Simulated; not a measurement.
A structure relaxed at PBE0-D4/def2-TZVP, charge 0, multiplicity 1:

```xyz
11

C    -0.422   -1.299    1.432
O     0.106   -0.016    1.634
In    0.536    1.320    0.235
C     0.148    0.709   -1.821
F     0.018   -0.668   -1.927
H    -0.697   -1.508    0.391
H    -1.321   -1.431    2.048
H     0.302   -2.063    1.742
H     1.139    2.761    0.928
H    -0.774    1.170   -2.188
H     0.965    1.025   -2.476
```

Give its formula and SMILES.

C2H6FInO, `C[O][InH][CH2]F`.

Summarise the bond lengths by kind.

1 × C–O 1.401 Å; 5 × C–H 1.094 to 1.098 Å; 1 × In–O 1.982 Å; 1 × C–In 2.180 Å; 1 × H–In 1.709 Å; 1 × C–F 1.387 Å.

All numbers were calculated with an electronic-structure code.

Wall-clock time of a run on this molecule: PBE0-D4/def2-TZVP vibrational analysis, 2.3 min. It ran on 4 threads of Intel Xeon Platinum 8581C. Shared host; development build.
